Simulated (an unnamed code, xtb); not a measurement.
One start relaxed at several levels (xtb for GFN2-xTB, else the unnamed code in def2-TZVPD with def2 ECPs; no orbitals frozen; the unnamed code runs restricted): [AuH2]−, start shape: bent 90.

```xyz
3

Au    -0.2438    -0.5168    -0.5440
H      0.0594     1.1291    -0.5272
H      0.1844    -0.6123     1.0712
```
Charge -1, spin multiplicity 1.

Bonds are judged by distance (1.2 times the sum of covalent radii, 1.32 for bridging hydrogen, 1.5 where pieces are held stiffly; atoms across a flat four-ring of two O, N, S or halogen bridges, and doubly bridged s-block atoms, are not joined).

| level | first stationary point | lowering from it (kcal/mol) | final structure | point group | Au–H bonds (Å) | lowest mode (cm⁻¹) | rough cost (core-s, shared machine) |
|---|---|---|---|---|---|---|---|
| GFN2-xTB | minimum | 0.0 | same bonds, linear | D∞h | 1.540 | 841 | - |
| HF | minimum | 0.0 | same bonds, linear | D∞h | 1.689 | 748 | 10 |
| r2SCAN0 | minimum | 0.0 | same bonds, linear | D∞h | 1.653 | 766 | 30 |
| MP2 | minimum | 0.0 | same bonds, linear | D∞h | 1.629 | 782 | 20 |
| CCSD(T) | minimum | 0.0 | same bonds, linear | D∞h | (withheld) | (withheld) | 200 |

Problem. Estimate the withheld CCSD(T) entries.

Solution. 
- CCSD(T), Au–H bonds (Å): 1.652
- CCSD(T), lowest mode (cm⁻¹): 753

Spin–orbit coupling is left out, which matters for heavy atoms.
CCSD(T): Frozen orbitals beyond the core potentials: 0.
